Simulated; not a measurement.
Values are calculated unless marked as measured or tabulated.
Np3+, configuration [Rn] 5f4 (the NIST ground configuration). Level of theory: Dirac Kohn-Sham, PBE, spin-unpolarised, spherical densities, point nucleus; open shells fill j = l - 1/2 first (a radial shooting solver on a logarithmic mesh with Libxc functionals).

X-ray form factor f0, the Fourier transform of the density (f0(0) = 90):

| sin(theta)/lambda (1/angstrom) | f0 (electrons) |
|---|---|
| 0.05 | 89.066 |
| 0.1 | 86.458 |
| 0.15 | 82.664 |
| 0.2 | 78.273 |
| 0.25 | 73.783 |
| 0.3 | 69.511 |
| 0.4 | 62.069 |
| 0.5 | 55.969 |
| 0.6 | 50.803 |
| 0.8 | 42.390 |
| 1 | 35.952 |
| 1.25 | 29.747 |
| 1.5 | 24.817 |
| 2 | 18.033 |

Time and hardware: the run behind this took 0.25 s on one thread (processor not recorded).
